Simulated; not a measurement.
The same redistribution along the group B, Al, Ga, In.

Gas-phase electronic energies from the program, PBE0-D4/def2-TZVP geometries. CCSD(T)/CBS adds triple-zeta CCSD(T) − MP2 to the extrapolated MP2 energy (def2 sets, frozen cores). This one scheme is used for every species. Functionals use def2-TZVPP. def2 core potentials past Kr. For Br, Ga, In outer-core shells are correlated without core-valence functions, which leaves a few kJ/mol of doubt a bond. Scalar relativity is left out up to krypton. One conformer a species, not always the lowest.

| reaction | PBE-D4 (kJ/mol) | ωB97M-V (kJ/mol) | CCSD(T)/def2-SVP (kJ/mol) | CCSD(T)/CBS(def2) (kJ/mol) |
| --- | --- | --- | --- | --- |
| `NBBr` + `C[SiH](N)O` → `NBN` + `C[SiH](O)Br` | -56 | -54 | -54 | -50 |
| `[NH2][AlH][Br]` + `C[SiH](N)O` → `[NH2][AlH][NH2]` + `C[SiH](O)Br` | 33 | 37 | 41 | 37 |
| `[NH2][GaH][Br]` + `C[SiH](N)O` → `[NH2][GaH][NH2]` + `C[SiH](O)Br` | 54 | 59 | 58 | 52 |
| `[NH2][InH][Br]` + `C[SiH](N)O` → `[NH2][InH][NH2]` + `C[SiH](O)Br` | 86 | 94 | 99 | 89 |

Largest T1 diagnostic: 0.015, for `[NH2][InH][NH2]`.

Wall-clock times of runs on species here (6 to 11 atoms): PBE-D4/def2-TZVPP single point (10 runs), 0.85 to 3.1 s each; PBE0-D4/def2-TZVP vibrational analysis (10 runs), 34 s to 2.5 min each. They ran on 2 to 4 threads of various AMD EPYC and Intel Xeon processors (where recorded). Some hosts were shared with other jobs. The program was a development build.
